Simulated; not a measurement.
Input:

Input:
```yaml
crystal:
  periodic: [false, false, false]
  atoms:
    - {symbol: In, position_ang: [-0.00000000, -0.00000000, -0.31203525]}
    - {symbol: F, position_ang: [0.00000000, 0.00000000, 1.69885860]}
basis:
  gaussian:
    orbitals: def2-SVPD
magnetization: {spin_polarized: false}
correlation: {method: ccsd_t, electrons: outside_noble_gas}
```

Q: What final total energy does it print?

A: -288.89489 Eh (CCSD(T)/def2-SVPD). The basis has 55 functions.
